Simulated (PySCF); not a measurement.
Isomers of C6H9NSSi.

All values: PBE0/pcSseg-1 (PySCF) at GFN2-xTB geometries, gas phase, one conformer each.

Question: Rank by the lowest Hirshfeld charge on any atom, highest value first.
A. `[SiH3:1][NH:2][C:3](=[S:4])[C:5]#[C:6][CH:7]1[CH2:8][CH2:9]1` with Si1–N2–C3–S4 -1°
B. `[CH3:1][S:2][Si:3]1(/[CH:4]=[CH:5]/[C:6]#[N:7])[CH2:8][CH2:9]1` with C1–S2–Si3–C4 -173°, S2–Si3–C4–C5 0°
C. `[CH3:1][C:2](=[S:3])[SiH2:4][n:5]1[cH:6][cH:7][cH:8][cH:9]1` with C1–C2–Si4–N5 48°, C2–Si4–N5–C6 -144°

Answer: C (-0.123 e), A (-0.175 e), B (-0.213 e).

Question: Rank by the lowest IAO charge on any atom, lowest value first.
A. `[CH3:1][S:2][Si:3]1(/[CH:4]=[CH:5]/[C:6]#[N:7])[CH2:8][CH2:9]1` with C1–S2–Si3–C4 -173°, S2–Si3–C4–C5 0°
B. `[CH3:1][S:2]/[CH:3]=[CH:4]\[C:5]([C:6]#[N:7])=[CH:8]/[SiH3:9]` with C1–S2–C3–C4 180°, C3–C4–C5–C6 -1°
C. `[CH3:1][C:2](=[S:3])[SiH2:4][n:5]1[cH:6][cH:7][cH:8][cH:9]1` with C1–C2–Si4–N5 48°, C2–Si4–N5–C6 -144°

Answer: A (-0.536 e), B (-0.508 e), C (-0.430 e).

Question: Rank by the highest Hirshfeld charge on any atom, highest value first.
A. `[CH3:1][S:2][Si:3]1(/[CH:4]=[CH:5]/[C:6]#[N:7])[CH2:8][CH2:9]1` with C1–S2–Si3–C4 -173°, S2–Si3–C4–C5 0°
B. `[SiH3:1][NH:2][C:3](=[S:4])[C:5]#[C:6][CH:7]1[CH2:8][CH2:9]1` with Si1–N2–C3–S4 -1°
C. `[CH3:1][C:2](=[S:3])[SiH2:4][n:5]1[cH:6][cH:7][cH:8][cH:9]1` with C1–C2–Si4–N5 48°, C2–Si4–N5–C6 -144°

Answer: C (+0.387 e), B (+0.331 e), A (+0.321 e).

All values together:

| SMILES | μ (D) | HOMO (eV) | LUMO (eV) | lowest IAO charge (e) | highest IAO charge (e) | lowest Hirshfeld charge (e) | highest Hirshfeld charge (e) |
| --- | --- | --- | --- | --- | --- | --- | --- |
| CC(=S)[SiH2]n1cccc1 | 1.61 | -6.43 | -2.68 | -0.430 (C) | +0.890 (Si) | -0.123 (C) | +0.387 (Si) |
| CS/C=C\C(C#N)=C/[SiH3] | 4.37 | -6.34 | -2.12 | -0.508 (C) | +0.593 (Si) | -0.209 (N) | +0.315 (Si) |
| [SiH3]NC(=S)C#CC1CC1 | 4.17 | -6.31 | -1.76 | -0.540 (N) | +0.724 (Si) | -0.175 (S) | +0.331 (Si) |
| CS[Si]1(/C=C/C#N)CC1 | 5.48 | -6.68 | -2.08 | -0.536 (C) | +0.862 (Si) | -0.213 (N) | +0.321 (Si) |

Conformers: `[CH3:1][C:2](=[S:3])[SiH2:4][n:5]1[cH:6][cH:7][cH:8][cH:9]1` with C1–C2–Si4–N5 48°, C2–Si4–N5–C6 -144°; `[CH3:1][S:2]/[CH:3]=[CH:4]\[C:5]([C:6]#[N:7])=[CH:8]/[SiH3:9]` with C1–S2–C3–C4 180°, C3–C4–C5–C6 -1°; `[SiH3:1][NH:2][C:3](=[S:4])[C:5]#[C:6][CH:7]1[CH2:8][CH2:9]1` with Si1–N2–C3–S4 -1°; `[CH3:1][S:2][Si:3]1(/[CH:4]=[CH:5]/[C:6]#[N:7])[CH2:8][CH2:9]1` with C1–S2–Si3–C4 -173°, S2–Si3–C4–C5 0°.

Run times: 4 timed runs behind this (PBE0/pcSseg-1 NMR shielding; inputs of 18 atoms) needed 55 s to 2.5 min of wall time each, on one thread of various Arm Neoverse and Intel Xeon processors. The hosts were shared with other jobs.
